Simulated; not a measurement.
Reactions of C3H4Se, SMILES `C#CC[SeH]`.

Gas-phase electronic energies from the program, PBE0-D4/def2-TZVP geometries. CCSD(T)/CBS is the MP2 limit (def2-TZVPP, def2-QZVPP) plus CCSD(T) − MP2 in def2-TZVPP, frozen cores. This one scheme is used for every species. Functionals use def2-TZVPP. For Ge, Se outer-core shells are correlated without core-valence functions, which leaves a few kJ/mol of doubt a bond. Scalar relativity is left out up to krypton. Each species was taken in one conformer, which may not be the lowest.

```json
{"reaction": "`C#CC[SeH]` + `CC#N` → `N#CC[SeH]` + `C#CC`", "r2SCAN-D4 (eV)": "0.10", "B2PLYP (eV)": "0.10", "CCSD(T)/CBS(def2) (eV)": "0.10"}
{"reaction": "`C#CC[SeH]` + `FC(F)F` → `FC(F)(F)[SeH]` + `C#CC`", "r2SCAN-D4 (eV)": "0.00", "B2PLYP (eV)": "0.12", "CCSD(T)/CBS(def2) (eV)": "0.12"}
{"reaction": "`C#CC[SeH]` + `C[O][GeH2][Cl]` → `C[O][GeH]([Cl])[SeH]` + `C#CC`", "r2SCAN-D4 (eV)": "-1.42", "B2PLYP (eV)": "-1.35", "CCSD(T)/CBS(def2) (eV)": "-1.37"}
{"reaction": "`C#CC[SeH]` + `COC` → `COC[SeH]` + `C#CC`", "r2SCAN-D4 (eV)": "-0.27", "B2PLYP (eV)": "-0.21", "CCSD(T)/CBS(def2) (eV)": "-0.22"}
{"reaction": "`C#CC[SeH]` + H₂Se → `[SeH][SeH]` + `C#CC`", "r2SCAN-D4 (eV)": "-0.63", "B2PLYP (eV)": "-0.60", "CCSD(T)/CBS(def2) (eV)": "-0.56"}
{"reaction": "`C#CC[SeH]` + H₂O → `OC[SeH]` + `C#C`", "r2SCAN-D4 (eV)": "0.60", "B2PLYP (eV)": "0.61", "CCSD(T)/CBS(def2) (eV)": "0.65"}
{"reaction": "`C#CC[SeH]` + NH₃ → `NC[SeH]` + `C#C`", "r2SCAN-D4 (eV)": "0.61", "B2PLYP (eV)": "0.58", "CCSD(T)/CBS(def2) (eV)": "0.56"}
{"reaction": "`C#CC[SeH]` + `CCO` → `C#CCOCC` + H₂Se", "r2SCAN-D4 (eV)": "0.23", "B2PLYP (eV)": "0.26", "CCSD(T)/CBS(def2) (eV)": "0.27"}
{"reaction": "`C#CC[SeH]` + `OCF` → `C#CCOCF` + H₂Se", "r2SCAN-D4 (eV)": "0.29", "B2PLYP (eV)": "0.33", "CCSD(T)/CBS(def2) (eV)": "0.33"}
```

Largest T1 diagnostic: 0.013, for `C#C`.

Wall-clock times of runs on species here (3 to 14 atoms): PBE0-D4/def2-TZVPP single point (21 runs), 0.2 to 8.5 s each on 2 to 4 threads; CCSD(T)/def2-QZVPP single point (6 runs), 1.4 to 44 s each on 2 to 4 threads; MP2/def2-QZVPP single point (14 runs), 4.3 to 29 s each on 2 to 4 threads, plus one NVIDIA H100 GPU for one of the runs; PBE0-D4/def2-TZVP vibrational analysis (18 runs), 0.8 s to 3.2 min each on 2 to 4 threads. They ran on various AMD EPYC, Arm Neoverse and Intel Xeon processors (where recorded). Some hosts and some GPUs were shared, and the program was a development build.
